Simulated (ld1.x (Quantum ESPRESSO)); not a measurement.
## Fr: variants of one PAW potential

Base potential:

Fr, PAW, made with ld1.x (Quantum ESPRESSO) 7.5 (PBEsol, scalar-relativistic). Core [Xe] 4f14 5d10, reference 6s2 6p6 6d0 7s0 7p0 (charge +1). Waves: 6s (bound): rcut 2.80, rcutus 3.30 bohr; 7s (bound, empty): rcut 2.80, rcutus 3.30 bohr; 6p (bound): rcut 3.55, rcutus 4.00 bohr; 7p (bound, empty): rcut 3.55, rcutus 4.00 bohr; 6d (bound, empty): rcut 4.10, rcutus 4.40 bohr; 6d channel at 1.75 Ry: rcut 4.10, rcutus 4.40 bohr. Local part: all-electron potential smoothed inside 2.90 bohr (lloc = -1). Core correction: Bessel-smoothed model core inside 2.05 bohr. Augmentation charge: PSQ, inside the norm-conserving radii.

All-electron outer shells of the reference configuration (PBEsol, scalar-relativistic, ld1.x):

```
shell  level (eV)  outermost node (bohr)  outermost maximum (bohr)
   5d      -62.91                   0.47                      0.90
   6s      -33.81                   0.88                      1.58
   6p      -17.45                   1.01                      1.93
   7s       -5.84                   2.10                      4.14
   6d       -3.99                   1.28                      3.23
   7p       -3.26                   2.70                      5.59
```

Cutoffs, loose and tight: the cutoffs (Ry, on a coarse ladder) from which the occupation-weighted sum of valence levels, in a spherical-Bessel basis at the reference potential, stays within 10 and 1 mRy of its value at 400 Ry. They do not see the model core or the augmentation charge, which bear on the density cutoff. Test errors are all-electron minus pseudo excitation energies from the reference, over the configurations 6s2 6p6 6d0 7s1 7p0; 6s2 6p6 6d0 7s0.5 7p0; 6s2 6p6 6d0 7s0 7p1; 6s2 6p5 6d0 7s1 7p0; 6s1 6p6 6d0 7s1 7p0; 6s2 6p6 6d1 7s0 7p0; 6s2 6p6 6d0.5 7s0.5 7p0. A dash means not determined; rows that change the core or the reference have their own tests. The largest error is taken over the tests solved by every variant that gives reliable tests at all: 6s2 6p6 6d0 7s0 7p1; 6s2 6p6 6d0 7s0.5 7p0; 6s2 6p6 6d0 7s1 7p0.

Cutoffs are not given where the Bessel-basis levels miss the radial ones by over 6 mRy, ghosts where they miss by over 20 mRy; a channel whose overlap is not positive is not tested.

A file whose overlap is not positive is unfit for use, and its test errors describe a broken file.

| change | outcome | cutoff, loose | cutoff, tight | bound ghosts | largest test error (meV) |
| --- | --- | --- | --- | --- | --- |
| base | generated, overlap not positive | – | – | not determined (overlap not positive) | +2.9 |
| waves 6p (bound): rcut 3.48, rcutus 3.68 bohr; 7p (bound): rcut 3.48, rcutus 3.68 bohr | generated, overlap not positive | – | – | not determined (overlap not positive) | +0.9 |
| core correction Bessel-smoothed model core inside 3.30 bohr | generated, overlap not positive | – | – | not determined (overlap not positive) | +3.2 |
| local potential all-electron potential smoothed inside 2.58 bohr (lloc = -1) | generated, overlap not positive | – | – | not determined (overlap not positive) | +2.9 |
| local potential all-electron potential smoothed inside 2.95 bohr (lloc = -1) | generated, overlap not positive | – | – | not determined (overlap not positive) | +3.2 |
| functional LDA (PZ) | generated, overlap not positive | – | – | not determined (overlap not positive) | +3.2 |
| waves 6d (bound): rcut 3.26, rcutus 3.46 bohr; 6d channel at 1.75 Ry: rcut 3.26, rcutus 3.46 bohr | generated, overlap not positive | – | – | not determined (overlap not positive) | +2.9 |
| all radii but the core radius scaled by about 1.33 (s 4.40, p 5.32, d 5.86 bohr, rcut 3.72/4.72/5.46); local potential all-electron potential smoothed inside 3.86 bohr (lloc = -1) | generated, overlap not positive | – | – | not determined (overlap not positive) | test run stopped at test 1 of 7 (negative rho) |
| waves 6s (bound): rcut 2.80, rcutus 3.20 bohr; 7s (bound): rcut 2.80, rcutus 3.20 bohr | generated, overlap not positive | – | – | not determined (overlap not positive) | +2.7 |
| reference 6s2 6p6 6d0 7s0.75 7p0 | generated, overlap not positive | – | – | not determined (overlap not positive) | +1.5 over the solved tests; test run stopped at test 4 of 7 (negative rho) |

Task: What comes out with this change to the base: type TM; waves now 6s (bound): rc 3.30 bohr; 6p (bound): rc 4.00 bohr; 6d (bound): rc 4.40 bohr; local potential all-electron potential smoothed inside 3.80 bohr (lloc = -2)?

Result: outcome: generated; cutoff, loose: 8 Ry; cutoff, tight: 12 Ry; bound ghosts: none; largest test error (meV): -72.

Cost: 11 timed runs behind this took 2.7 to 6.7 s of wall time each (median 3.8 s), on one thread (processor not recorded).
